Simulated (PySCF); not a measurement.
SMILES Cl/C=C\[Si](Cl)(Cl)Cl (C2H2Cl4Si) (B3LYP/def2-SVP optimised geometry):

```
9

Cl     0.669     0.586    -2.378
C      1.185    -0.211    -0.925
C      0.361    -0.718     0.000
Si    -1.497    -0.718     0.000
Cl    -2.102    -1.669     1.732
Cl    -2.274     1.192     0.000
Cl    -2.274    -1.743    -1.612
H      2.274    -0.257    -0.841
H      0.843    -1.192     0.864
```

Method: B3LYP/def2-TZVP run with PySCF 2.14.0.

Task: What are the frontier orbital energies and the dipole moment?

Result: HOMO-2 -8.92 eV, HOMO-1 -8.90 eV, HOMO -7.95 eV, LUMO -1.88 eV, LUMO+1 -0.46 eV; dipole moment 2.41 D.

On the same geometry PySCF 2.14.0 with PBE/def2-TZVP gives HOMO-2 -7.78 eV, HOMO-1 -7.77 eV, HOMO -7.02 eV, LUMO -2.59 eV, LUMO+1 -1.23 eV; dipole moment 2.33 D.

Meta-Löwdin charges at B3LYP/def2-TZVP: Cl1 -0.02, C2 -0.05, C3 -0.41, Si4 0.99, Cl5 -0.28, Cl6 -0.27, Cl7 -0.27, H8 0.14, H9 0.15.
